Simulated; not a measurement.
Breaking the Si1–H4 bond in C2H4Si (SMILES C#C[SiH3]) (multiplicity 1 held, fragments rigid). Energies count from the point at 1.479 Å.
Geometry at that point (charge 0, multiplicity 1):
```tsv
atom	x (Å)	y (Å)	z (Å)
Si	-0.9456	-0.0781	-0.4697
C	0.6846	0.0566	0.3401
C	1.7613	0.1455	0.8750
H	-1.0538	0.9501	-1.5267
H	-1.0849	-1.4224	-1.0694
H	-2.0102	0.1295	0.5351
H	2.7115	0.2240	1.3470
```

Restricted levels (R-, RO-) in cc, def2 and unpolarised 6-31G sets keep to the state of the molecule at rest. Unrestricted levels (U-) break spin symmetry where that is lower. Active spaces are followed from a long bond inwards. Curves can end on different states.

Frozen-core correlation.

Run with Gaussian orbitals. Values without a source in brackets are computed.

```
level                                    energy at R = 4.731 Å (kJ/mol)
---------------------------------------  ------------------------------
R-HF/cc-pV(D+d)Z                                                  727.9
U-HF/cc-pV(D+d)Z                                                  314.1
R-MP2/cc-pV(D+d)Z                                                 512.8
U-MP2/cc-pV(D+d)Z                                                 385.7
U-SCS-MP2/cc-pV(D+d)Z                                               ___
U-CCSD/cc-pV(D+d)Z                                                384.1
R-CCSD(T)/cc-pV(D+d)Z                                             340.4
U-CCSD(T)/cc-pV(D+d)Z                                             384.6
FIC-MRCISD+Q on CASSCF(2,2)/cc-pV(D+d)Z                           384.7
```

At this distance R-CCSD(T) has fallen below U-CCSD(T) and FIC-MRCISD+Q: its 340.4 kJ/mol is a failure of coupled cluster on a closed-shell reference at a broken bond, not the bond's true energy.

Some entries are withheld; supply them.


- U-SCS-MP2/cc-pV(D+d)Z, energy at R = 4.731 Å (kJ/mol): 397.6

Doubts at one or more of the structures used: a restricted determinant that unrestricted orbitals would lower (R-HF/cc-pV(D+d)Z, R-MP2/cc-pV(D+d)Z, R-CCSD(T)/cc-pV(D+d)Z); a spin-contaminated determinant (U-HF/cc-pV(D+d)Z, U-MP2/cc-pV(D+d)Z, U-SCS-MP2/cc-pV(D+d)Z, U-CCSD/cc-pV(D+d)Z, U-CCSD(T)/cc-pV(D+d)Z); other coupled-cluster roots lie near (R-CCSD(T)/cc-pV(D+d)Z); T1 above 0.05 (R-CCSD(T)/cc-pV(D+d)Z).
